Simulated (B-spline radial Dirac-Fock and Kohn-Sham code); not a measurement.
Md⁺: eigenvalues, ΔSCF and the reference

System: mendelevium as Md⁺ in the configuration [Rn] 5f13 7s1.

The density-functional columns are spherical, spin-unpolarised Dirac-Kohn-Sham results without Breit or QED terms: −ε is minus the orbital energy of the initial state and ΔSCF the difference of two total energies. The reference in the last column comes from multi-electron Dirac-Fock with separately optimised hole states, Breit and Lamb-shift corrections added in first order. All numbers are from a radial B-spline solver, in eV; a selection of levels is shown. For the 1s level of heavy atoms much of the gap between ΔSCF and the reference is the Breit and QED part, -1027.9 eV here; for other levels the error of the functional can be larger.

| level | PBE −ε | PBE ΔSCF | LDA −ε | LDA ΔSCF | Dirac-Fock |
| --- | --- | --- | --- | --- | --- |
| K | 145770.7 | 146678.6 | 145667.2 | 146571.1 | 145533.1 |
| L1 | 28246.6 | 28420.9 | 28228.6 | 28403.3 | 28408.5 |
| L2 | 27373.5 | 27607.5 | 27364.0 | 27598.1 | 27449.3 |
| L3 | 21215.2 | 21382.9 | 21212.1 | 21380.1 | 21366.8 |
| M1 | 7338.3 | 7388.9 | 7333.5 | 7384.3 | 7457.7 |
| M2 | 6928.0 | 6983.9 | 6925.8 | 6981.9 | 7020.2 |
| M3 | 5474.8 | 5520.0 | 5474.3 | 5519.6 | 5573.8 |
| M4 | 4829.1 | 4884.9 | 4829.4 | 4885.2 | 4902.8 |
| M5 | 4552.1 | 4604.5 | 4552.4 | 4604.9 | 4630.1 |
| N1 | 1969.4 | 1990.2 | 1967.3 | 1988.2 | 2041.2 |
| N2 | 1777.0 | 1798.1 | 1776.0 | 1797.2 | 1837.5 |
| N3 | 1380.7 | 1399.0 | 1380.0 | 1398.3 | 1439.9 |
| N4 | 1077.1 | 1095.8 | 1077.1 | 1095.8 | 1121.1 |
| N5 | 1007.2 | 1025.1 | 1007.2 | 1025.2 | 1050.9 |
| O1 | 457.9 | 467.8 | 458.3 | 468.2 | 486.5 |
| O2 | 377.7 | 387.4 | 378.3 | 388.1 | 400.6 |
| O3 | 274.2 | 283.1 | 274.2 | 283.1 | 298.9 |
| O4 | 156.9 | 165.3 | 157.0 | 165.5 | 171.9 |
| O5 | 141.6 | 149.9 | 141.7 | 150.0 | 156.7 |
| O6,7 | 12.14 | 19.10 | 12.40 | 19.36 | 15.76 |
| P2 | 44.38 | 50.70 | 44.79 | 51.14 | 49.74 |
| P3 | 28.84 | 34.52 | 29.16 | 34.87 | 33.38 |
| Q1 | 9.67 | 12.77 | 9.99 | 13.04 | 11.68 |

**Question.** Order the estimates of the K (1s) level by their distance from the Dirac-Fock value, nearest first.
A. PBE −ε
B. LDA ΔSCF
C. LDA −ε
D. PBE ΔSCF

**Answer.** C (134.1 eV), A (237.5 eV), B (1038.0 eV), D (1145.5 eV).

An eigenvalue near the reference for a deep level is a cancellation of errors: it lacks relaxation, carries self-interaction and omits Breit and QED terms.

For the outermost level NIST gives 12.4 ± 0.4 eV (semi-empirical); the differences from it are PBE −ε -2.73, PBE ΔSCF +0.37, LDA −ε -2.41, LDA ΔSCF +0.64, Dirac-Fock -0.72 eV.

Values without a named source are computed, but for edge energies of neutral atoms, which are taken from tables.
